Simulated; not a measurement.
Reactions of `C[SiH2]C(O)(F)F`.

Program: an electronic-structure code. Geometries: PBE0-D4/def2-TZVP. ΔE: electronic, gas phase. CCSD(T)/CBS adds triple-zeta CCSD(T) − MP2 to the extrapolated MP2 energy (def2 sets, frozen cores). Elements past krypton have def2 core potentials. For Ga, Te, Zr outer-core shells are correlated without core-valence functions, which leaves a few kJ/mol of doubt a bond. Scalar relativity is left out up to krypton. One conformer a species, not always the lowest.

Question: Order these by ΔE at CCSD(T)/CBS, lowest first. (An estimate is asked.)
A. `C[SiH2]C(O)(F)F` + `C[NH][GaH2]` → `C[N](C)[GaH2]` + `OC(F)(F)[SiH3]`
B. `C[SiH2]C(O)(F)F` + `[CH3][Zr]([NH2])([F])[F]` → `N[SiH2]C(O)(F)F` + `[CH3][Zr]([CH3])([F])[F]`
C. `C[SiH2]C(O)(F)F` + `C#CCOC` → `OC(F)(F)[SiH3]` + `C#CC(C)OC`
D. `C[SiH2]C(O)(F)F` + `CCCC(=O)O` → `CCCC(=O)OC` + `OC(F)(F)[SiH3]`
E. `C[SiH2]C(O)(F)F` + H₂Te → `C[SiH2][TeH]` + `OC(F)F`

Answer: E (-91.7 kJ/mol), C (+26.9 kJ/mol), B (+62.9 kJ/mol), A (+73.9 kJ/mol), D (+89.1 kJ/mol).

Largest T1 diagnostic: 0.016, for `[CH3][Zr]([NH2])([F])[F]`.

Wall-clock times of runs on species here: PBE0-D4/def2-TZVP vibrational analysis (8 runs), 1.5 s to 2.8 min each. They ran on 2 to 4 threads of Arm Neoverse V1 or Arm Neoverse V2 (where recorded). Some shared hosts; development build.
